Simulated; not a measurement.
Reactions of `BB(N)C[SiH3]`.

Computed with an electronic-structure code on PBE0-D4/def2-TZVP structures; ΔE is electronic, products minus reactants. CCSD(T)/CBS is the MP2 limit (def2-TZVPP, def2-QZVPP) plus CCSD(T) − MP2 in def2-TZVPP, frozen cores. This one scheme is used for every species, atoms too. For atomizations the MP2-based limit and the directly extrapolated one differ by several kJ/mol either way, and by 10 to 25 for some Ge, Se and Sn compounds, so smaller differences from it don't rank the levels. Functionals use def2-TZVPP. No spin–orbit coupling; open shells (•) take unrestricted orbitals. Spin–orbit coupling would lower the free atoms: a little for B, C, Si. Each species was taken in one conformer, which may not be the lowest. Close contacts that the SMILES don't draw, and that count in the energies: S···B 2.23 Å in `BB(N)S[SiH3]`.

```json
{"reaction": "`BB(N)C[SiH3]` + `N[SiH3]` → `[SiH3]CN[SiH3]` + `BBN`", "CCSD(T)/CBS(def2) (eV)": "1.05"}
{"reaction": "`BB(N)C[SiH3]` + `O[SiH2]S` → `O[SiH2]SC[SiH3]` + `BBN`", "CCSD(T)/CBS(def2) (eV)": "0.74"}
{"reaction": "`BB(N)C[SiH3]` + `CCCCl` → `BCCCl` + `CB(N)C[SiH3]`", "CCSD(T)/CBS(def2) (eV)": "-0.73"}
{"reaction": "`BB(N)C[SiH3]` + `COB[SiH3]` → `BOB[SiH3]` + `CB(N)C[SiH3]`", "CCSD(T)/CBS(def2) (eV)": "?"}
{"reaction": "`BB(N)C[SiH3]` + `[SiH3]S` → `BB(N)S[SiH3]` + `C[SiH3]`", "CCSD(T)/CBS(def2) (eV)": "-0.57"}
{"reaction": "`BB(N)C[SiH3]` + H₂ → `BBC[SiH3]` + NH₃", "CCSD(T)/CBS(def2) (eV)": "?"}
{"reaction": "`BB(N)C[SiH3]` → 2 B• + C• + 9 H• + N• + Si•", "CCSD(T)/CBS(def2) (eV)": "51.12"}
{"reaction": "`BB(N)C[SiH3]` + SiH₄ → `BB(N)[SiH3]` + `C[SiH3]`", "CCSD(T)/CBS(def2) (eV)": "0.17"}
{"reaction": "`BB(N)C[SiH3]` + H₂ → `BBN` + `C[SiH3]`", "CCSD(T)/CBS(def2) (eV)": "-0.13"}
{"reaction": "`BB(N)C[SiH3]` + `B/C=N/C` → `BC=NB` + `CB(N)C[SiH3]`", "CCSD(T)/CBS(def2) (eV)": "?"}
```

Task: Fill in the missing values. (Best estimate.)

Result: the program gave: `BB(N)C[SiH3]` + `COB[SiH3]` → `BOB[SiH3]` + `CB(N)C[SiH3]`: -2.35 eV; `BB(N)C[SiH3]` + H₂ → `BBC[SiH3]` + NH₃: +0.99 eV; `BB(N)C[SiH3]` + `B/C=N/C` → `BC=NB` + `CB(N)C[SiH3]`: -2.12 eV.

Largest T1 diagnostic: 0.017, for `BC=NB`.

Wall times of runs on species here (2 to 15 atoms): PBE0-D4/def2-TZVPP single point (21 runs), 0.05 to 6 s each; CCSD(T)/def2-QZVPP single point (4 runs), 0.15 to 49 s each; MP2/def2-QZVPP single point (16 runs), 5.5 to 57 s each; PBE0-D4/def2-TZVP relaxation (21 runs), 0.15 to 89 s each; CCSD(T)/def2-TZVPP single point (21 runs), 0.1 s to 9.7 min each; PBE0-D4/def2-TZVP vibrational analysis (20 runs), 0.15 s to 4.4 min each. They ran on 2 to 4 threads of various AMD EPYC, Arm Neoverse and Intel Xeon processors (where recorded). Some hosts were shared, so the times are rough. The program was a development build.
